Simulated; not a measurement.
A set of 12 reactions (redistribution), with CCSD(T)/CBS values in kJ/mol:

```tsv
reaction	ΔE
`C[CH2][Sn][F]` + `[CH3][Sn][Br]` → `[F][Sn][Br]` + `C[CH2][Sn][CH3]`	2.8
`[OH][Mg][F]` + `[SiH3][O][In]([Cl])[Cl]` → `[OH][Mg][Cl]` + `[F][In]([Cl])[O][SiH3]`	40.2
`O[SiH](S)Cl` + `[NH2][AlH][SiH2]O` → `O[SiH2][SiH](S)Cl` + `[NH2][AlH][OH]`	-39.1
`C/N=C\B1C[SiH2]1` + `C[O][GeH3]` → `COB1C[SiH2]1` + `C/N=[CH]\[GeH3]`	-85.3
`[NH2][SnH]([OH])[CH]=O` + `[CH3][Zn][CH2]Cl` → `[NH2][SnH]([OH])[Cl]` + `[CH3][Zn][CH2]C=O`	-208.8
`C[Si](N)(O)O[SiH3]` + `B[SiH2]F` → `B[Si](C)(N)O` + `F[SiH2]O[SiH3]`	14.7
`[CH3][AlH][SiH2]S` + `N=C([SiH3])[SeH]` → `[CH3][AlH][C](=N)[SeH]` + `[SiH3][SiH2]S`	-15.3
`[OH][In]([OH])[Br]` + `[CH3][Y]([OH])[F]` → `[OH][In]([F])[Br]` + `[CH3][Y]([OH])[OH]`	32.1
`C=[CH][AlH][F]` + `[AlH2][O]CCCl` → `[F][AlH][CH2]CCl` + `C=C[O][AlH2]`	-7.8
`C#C[SiH2]F` + `[F][GaH][CH2]S` → `C#C[SiH](F)F` + `S[CH2][GaH2]`	-62.0
`C[O][Sn]([F])([F])[O]C` + `N[SiH2]N[SiH2]Cl` → `C[O][Sn]([NH2])([F])[F]` + `CO[SiH2]N[SiH2]Cl`	-41.4
`C=C[SiH2]O[SiH2]F` + `[SiH3]O[SiH3]` → `F[SiH2]O[SiH3]` + `C=C[SiH2]O[SiH3]`	-0.3
```

Gas-phase electronic energies from the program, PBE0-D4/def2-TZVP geometries. CCSD(T)/CBS adds triple-zeta CCSD(T) − MP2 to the extrapolated MP2 energy (def2 sets, frozen cores). This one scheme is used for every species. Double bonds are as drawn, so ΔE can hold a change between cis and trans. DFT in def2-TZVPP. B3LYP here is the variant with VWN-RPA as its local correlation; programs differ in this. def2 core potentials past Kr. For Br, Ga, Ge, In, Mg, Se, Sn, Y outer-core shells are correlated without core-valence functions, which leaves a few kJ/mol of doubt a bond. Scalar relativity is left out up to krypton. Each species was taken in one conformer, which may not be the lowest. Close contacts that the SMILES don't draw, and that count in the energies: S···Ga 2.77 Å in `[F][GaH][CH2]S`; Ga···S 2.62 Å in `S[CH2][GaH2]`.

Problem. Give the mean, mean absolute and largest difference (level minus CCSD(T)/CBS, kJ/mol) for: PBE-D4, r2SCAN-D4, PBE0-D4, B3LYP-D4, ωB97M-V, B2PLYP, r2SCAN, PBE0, B3LYP, MP2/def2-TZVPP, CCSD(T)/def2-TZVPP, MP2/def2-QZVPP, SCS-MP2/def2-QZVPP, CCSD/CBS(def2). (Estimate.)

Solution. The calculation gave: 
```json
{"level": "PBE-D4", "mean": "0.3", "mean absolute": "3.3", "largest": "-13.4"}
{"level": "r2SCAN-D4", "mean": "-1.5", "mean absolute": "3.1", "largest": "-10.6"}
{"level": "PBE0-D4", "mean": "-0.5", "mean absolute": "2.6", "largest": "-9.7"}
{"level": "B3LYP-D4", "mean": "-0.5", "mean absolute": "2.1", "largest": "7.5"}
{"level": "ωB97M-V", "mean": "-0.6", "mean absolute": "1.7", "largest": "-4.1"}
{"level": "B2PLYP", "mean": "-0.2", "mean absolute": "1.8", "largest": "7.2"}
{"level": "r2SCAN", "mean": "-1.4", "mean absolute": "3.1", "largest": "-10.7"}
{"level": "PBE0", "mean": "-0.2", "mean absolute": "3.1", "largest": "-9.8"}
{"level": "B3LYP", "mean": "0.1", "mean absolute": "2.6", "largest": "9.6"}
{"level": "MP2/def2-TZVPP", "mean": "-0.7", "mean absolute": "2.9", "largest": "-7.1"}
{"level": "CCSD(T)/def2-TZVPP", "mean": "0.5", "mean absolute": "1.5", "largest": "-3.4"}
{"level": "MP2/def2-QZVPP", "mean": "-0.9", "mean absolute": "2.8", "largest": "-9.1"}
{"level": "SCS-MP2/def2-QZVPP", "mean": "0.4", "mean absolute": "2.2", "largest": "5.3"}
{"level": "CCSD/CBS(def2)", "mean": "-0.1", "mean absolute": "1.0", "largest": "-2.7"}
```

The largest T1 diagnostic in the set is 0.015, for `[F][In]([Cl])[O][SiH3]` (customary mark 0.02).

CCSD(T)/CBS is a level of theory with its own doubt, and the functionals carry their triple-zeta basis error, so these figures describe this set and don't rank the functionals.

Wall-clock times of runs on species here (3 to 15 atoms): PBE-D4/def2-TZVPP single point (47 runs), 0.6 to 9.5 s each on 2 to 4 threads, plus one NVIDIA H100 GPU for 5 of the runs; B3LYP-D4/def2-TZVPP single point (47 runs), 0.85 to 9 s each on 2 to 4 threads, plus one NVIDIA H100 GPU for 5 of the runs; B97M-V/def2-TZVPP single point (34 runs), 1.9 to 15 s each on 2 to 4 threads, plus one NVIDIA H100 GPU for 2 of the runs; MP2/def2-QZVPP single point (39 runs), 4.2 to 41 s each on 2 to 4 threads, plus one NVIDIA H100 GPU for 4 of the runs; PBE0-D4/def2-TZVP relaxation (47 runs), 6.5 s to 3 min each on 2 to 4 threads, plus one NVIDIA H100 GPU for 7 of the runs; PBE0-D4/def2-TZVP vibrational analysis (34 runs), 8 s to 4.4 min each on 2 to 4 threads, plus one NVIDIA H100 GPU for 3 of the runs. They ran on various AMD EPYC, Arm Neoverse and Intel Xeon processors (where recorded). Some hosts and some GPUs were shared with other jobs. The program was a development build.
